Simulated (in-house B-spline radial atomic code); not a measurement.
## RPA and G0W0 on wB97X: At⁷⁺

Configuration [Xe] 4f14 5d10, mean-field start wB97X. Computed with a B-spline radial code for spherical atoms: all electrons, scalar-relativistic (spin-free one-electron X2C), finite nucleus, each spin shell either full or empty, empty states to l = 9 with an (l + 1/2)⁻⁴ tail; G0W0 by contour deformation at full frequency.

Without the two-electron picture change, the correlation of inner shells comes somewhat too large for so heavy an element.

Command:
```bash
python run_gw.py task.json out
```
Settings (radii: box in bohr, nucleus in fm):
```
Z                        85
electrons                78
configuration            [Xe] 4f14 5d10
hamiltonian              x2c
method                   wb97x
lmax                     9
rms_radius               5.53912
spin_polarised           False
box_radius               8.41
intervals                65
```

Run time, properties included: 5.6 s on 1 thread of Arm Neoverse V1, on a shared host.

Energies (hartree):

| term | value |
| --- | --- |
| mean-field total | -22863.99506 |
| Hartree-Fock functional on these orbitals | -22856.52109 |
| direct second order | -7.8117 |
| second-order exchange | 1.9426 |
| SOSEX correction | 1.8531 |

**Question.** What is the RPA correlation energy, and what remains with SOSEX?

**Answer.** RPA gives -7.0185 hartree (-2.45 eV per electron); RPA + SOSEX gives -5.1654, and the second-order doubles -5.8691 hartree (no singles). RPA lacks exchange-type terms and so overcorrelates at short range.

Quasi-particle levels (eV):

```tsv
level	occupied	mean field	Σx - vxc	Σc	QP weight	G0W0
5d	yes	-128.25	-4.74	?	?	?
4f	yes	-288.72	-20.97	8.17	0.924	-301.52
6s	no	-88.32	3.64	-2.53	0.983	-87.21
```

G0W0 = mean field + (Σx - vxc) + Σc, with Σc (partial-wave tail included) taken at the quasi-particle energy. Only the outer levels were computed. Levels of low weight are left out.

**Question.** Where does G0W0 put 5d?

**Answer.** At -133.55 eV, with Σc = -0.56 eV and a quasi-particle weight of 0.973. The tabulated removal energy is 130.1 ± 2.1 eV (NIST, tabulated theory); the calculation leaves out spin-orbit coupling, Breit and QED terms, and what these don't explain is the method's own error.
